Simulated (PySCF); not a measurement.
Identify the compound

Molecular formula: C$_{5}$H$_{7}$NO$_{2}$. Simulated spectra:

¹H NMR (600 MHz, computed): δ 5.26 (m, 1H), 5.05 (m, 1H), 3.93 (br s, 1H), 2.81 (s, 3H), 2.56 (br s, 1H).

¹³C{¹H} NMR (computed): δ 157.7 (C), 153.7 (C), 86.2 (CH), 85.5 (CH), 32.6 (CH3).

Theory: GFN2-xTB geometry, σ from GIAO-PBE0/pcSseg-1, in PySCF 2.14.0 with density-fitted response routines (gas phase, non-relativistic Hamiltonian, single conformer, one averaged value for each set of equivalent atoms).

δ = σ(ref) − σ, references computed at the same level: ¹H, ¹³C vs TMS.

Which candidate is it?
A. CNc1ccc(O)o1
B. CNC(=O)/C=C/C=O
C. COC1=C(NC=O)C1

## Answers

A. 

- Rings plus π bonds: 3 (1 ring in the answer).
- 5 carbon signals for 5 carbons: no two carbons are equivalent.
- Carbon types of the structure: 2 × C, 2 × CH, 1 × CH3, leaving 2 H on heteroatoms.
- δC 157.7: aromatic carbon bearing oxygen; σ withdrawal by the attached heteroatom moves it downfield of the ring CH carbons.
- δC 153.7: aromatic carbon bearing nitrogen; an ipso carbon deshielded by its heteroatom.
- δC 86.2, 85.5: aromatic CH; π donation from the O or N substituent raises the electron density at positions ortho and para to it.
- δC 32.6: methyl carbon bonded to N; pulled downfield by the heteroatom.
- δH 2.56: hydrogen on an aniline-type nitrogen; labile proton, position sensitive to the medium.

The others: CNC(=O)/C=C/C=O would give 4 signals for carbon-bound and other non-exchanging H, not 3; COC1=C(NC=O)C1 has carbons computed at 156.4, 116.6, 75.3, 60.0, 18.3, with a different DEPT pattern.

OH and NH positions are those of a molecule without intermolecular hydrogen bonds; in solution they move with solvent, concentration and temperature, and exchange usually removes their couplings. Shifts are as computed. Against solution values, carbons near 30 ppm lie about +3 ppm off and those near 130 ppm about +5 ppm. Of 1211 compounds with measured shifts, 218 miss one by over three times the rms of a fit or turn the order of signals round; such compounds aren't used in these exercises. No couplings were computed; multiplicities are counted from neighbouring protons, with m where these are inequivalent, close in shift, in a saturated or five-membered ring or joined by F or P, and br s for small geminal =CH2 splittings.

Run times: 3 timed runs behind this (PBE0/pcSseg-1 NMR shielding; inputs of 15 atoms) needed 27 to 35 s of wall time each, on one thread of Arm Neoverse V1 (where recorded). Some hosts were shared, so the times are rough.
